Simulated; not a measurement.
Reactions of `ClB[CH2][SnH3]`.

Program: an electronic-structure code. Geometries: PBE0-D4/def2-TZVP. ΔE: electronic, gas phase. CCSD(T)/CBS is the MP2 limit (def2-TZVPP, def2-QZVPP) plus CCSD(T) − MP2 in def2-TZVPP, frozen cores. This one scheme is used for every species, atoms too. DFT in def2-TZVPP. No spin–orbit coupling; open shells (•) take unrestricted orbitals. Spin–orbit coupling would lower the free atoms: a little for B, C, Cl; strongly for Sn. def2 core potentials past Kr. For Sn outer-core shells are correlated without core-valence functions, so the limit isn't a true one: a few kJ/mol of doubt a bond, and 10 to 20 or more in all where bonds break to atoms. One conformer a species, not always the lowest.

| reaction | PBE0-D4 (eV) | CCSD/CBS(def2) (eV) | ωB97M-V (eV) | MP2/CBS(def2) (eV) |
| --- | --- | --- | --- | --- |
| `ClB[CH2][SnH3]` + `O[SiH2][SiH3]` → `[SiH3][SiH2][O][SnH3]` + `CBCl` | -0.26 | -0.34 | -0.32 | -0.27 |
| `ClB[CH2][SnH3]` + H₂ → `BCl` + `[CH3][SnH3]` | 0.21 | 0.14 | 0.17 | 0.29 |
| `ClB[CH2][SnH3]` + HCl → `ClBCCl` + `[SnH4]` | 0.82 | 0.93 | 0.81 | 1.02 |
| `ClB[CH2][SnH3]` + `N=CS` → `N=C[S][SnH3]` + `CBCl` | -0.55 | -0.51 | -0.51 | -0.50 |
| `ClB[CH2][SnH3]` + SiH₄ → `[SiH3]B[CH2][SnH3]` + HCl | 1.09 | 1.14 | 1.19 | 1.19 |
| `ClB[CH2][SnH3]` → B• + C• + Cl• + 6 H• + Sn• | 32.82 | 32.44 | 32.92 | 32.95 |
| `ClB[CH2][SnH3]` + `O=C[SiH](O)S` → `O=C[SiH](O)[SnH3]` + `SCBCl` | 1.25 | 1.34 | 1.34 | 1.46 |
| `ClB[CH2][SnH3]` + H₂ → `B[CH2][SnH3]` + HCl | 0.83 | 0.77 | 0.82 | 0.90 |
| `ClB[CH2][SnH3]` + NH₃ → `N[CH2][SnH3]` + `BCl` | 1.41 | 1.40 | 1.39 | 1.50 |
| `ClB[CH2][SnH3]` + CH₃SH → `CSBCl` + `[CH3][SnH3]` | -0.60 | -0.53 | -0.56 | -0.57 |

Question: Give the CCSD(T)/CBS values in the same order. (An estimate is asked.)

Answer: The calculation gave: -0.31, 0.20, 0.93, -0.51, 1.12, 32.87, 1.37, 0.81, 1.43, -0.55 eV.

Largest T1 diagnostic: 0.015, for `O=C[SiH](O)[SnH3]`.

Wall times of runs on species here (2 to 13 atoms): PBE0-D4/def2-TZVPP single point (22 runs), 0.05 to 5 s each; wB97M-V/def2-TZVPP single point (22 runs), 0.15 to 18 s each; PBE0-D4/def2-TZVP relaxation (22 runs), 0.15 s to 2 min each; PBE0-D4/def2-TZVP vibrational analysis (16 runs), 0.15 s to 3.9 min each. They ran on 2 to 4 threads of various AMD EPYC, Arm Neoverse and Intel Xeon processors (where recorded). Some hosts were shared, and the program was a development build.
